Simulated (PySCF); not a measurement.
Identify the unknown among the candidates.

All candidates are C7H7N.

| technique | computed result |
| --- | --- |
| Dipole | 4.73 D [CAM-B3LYP/def2-SVPD] |
| Rotational structure | rotational constants A, B, C: 6.325, 0.791, 0.703 GHz [PBE0-D3(BJ)/def2-SVP] |
| UV, first state | lowest singlet excitation: 4.43 eV (280 nm, f = 1.084) [TDDFT CAM-B3LYP/def2-SVPD] |
| Polarisability | 112.5 au [CAM-B3LYP/def2-SVPD] |

The electronic properties come from PySCF, for the isolated species, density fitting. Levels stand in brackets. Isolated species at its PBE0-D3(BJ)/def2-SVP geometry (one conformer only).

Question: Which candidate is it?
A. `C=C/C=C\C=C/C#N`
B. `C=Cc1ccccn1`
C. `C=CC1=C(CC#N)C1`
D. `C=C/C=C/C=C\C#N`
E. `C=Nc1ccccc1`

Answer: D. It is `C=C/C=C/C=C\C#N`. Numbering: `[CH2:1]=[CH:2]/[CH:3]=[CH:4]/[CH:5]=[CH:6]\[C:7]#[N:8]`. Its formula, C7H7N, gives 5 degrees of unsaturation: 0 rings and 5 π bonds in the structure found. S1 is mainly HOMO→LUMO (weight 0.98); the largest Löwdin shares of the orbital it empties are 0.16 on the terminal =CH2 carbon, 0.16 on each of 2 atoms of one kind (alkene CH carbon) and 0.15 on an alkene CH carbon, of the orbital it fills 0.16 on each of 2 atoms of one kind (alkene CH carbon), 0.15 on an alkene CH carbon and 0.13 on the terminal =CH2 carbon. The optimised geometry has point group Cs and is an asymmetric top.

The others, at the same levels:
- `C=CC1=C(CC#N)C1` fails: its computed lowest singlet excitation is 5.25 eV (236 nm, f = 0.497) (against 4.43 eV), static isotropic polarisability is 89.8 au (against 112.5 au) and rotational constant A is 3.618 GHz (against 6.325 GHz).
- `C=C/C=C\C=C/C#N` fails: its computed static isotropic polarisability is 110.3 au (against 112.5 au) and rotational constant A is 8.934 GHz (against 6.325 GHz).
- `C=Nc1ccccc1` fails: its computed static isotropic polarisability is 90.2 au (against 112.5 au), rotational constant A is 5.163 GHz (against 6.325 GHz) and smallest rotational constant is 1.272 GHz (against 0.703 GHz).
- `C=Cc1ccccn1` fails: its computed lowest singlet excitation is 4.70 eV (264 nm, f = 0.002) (against 4.43 eV), static isotropic polarisability is 91.3 au (against 112.5 au) and rotational constant A is 5.327 GHz (against 6.325 GHz).

Each candidate is one conformer, not necessarily the lowest. The conformers computed, where there is a choice (atom-mapped SMILES and torsion angles):
- `[CH2:1]=[CH:2]/[CH:3]=[CH:4]/[CH:5]=[CH:6]\[C:7]#[N:8]`: C1–C2–C3–C4 180°, C3–C4–C5–C6 180°
- `[CH2:1]=[CH:2][C:3]1=[C:4]([CH2:5][C:6]#[N:7])[CH2:8]1`: C1–C2–C3–C4 180°, C3–C4–C5–C6 0°
- `[CH2:1]=[CH:2]/[CH:3]=[CH:4]\[CH:5]=[CH:6]/[C:7]#[N:8]`: C1–C2–C3–C4 180°, C3–C4–C5–C6 180°
- `[CH2:1]=[N:2][c:3]1[cH:4][cH:5][cH:6][cH:7][cH:8]1`: C1–N2–C3–C4 44°
- `[CH2:1]=[CH:2][c:3]1[cH:4][cH:5][cH:6][cH:7][n:8]1`: C1–C2–C3–C4 180°

Wall times with 15 atoms in the input: PBE0-D3(BJ)/def2-SVP geometry optimisation (5 runs), 20 to 63 s each; TDDFT CAM-B3LYP/def2-SVPD (5 runs), 24 s to 4 min each. They ran on one thread (processor not recorded). The times give a sense of scale, and aren't a controlled comparison.
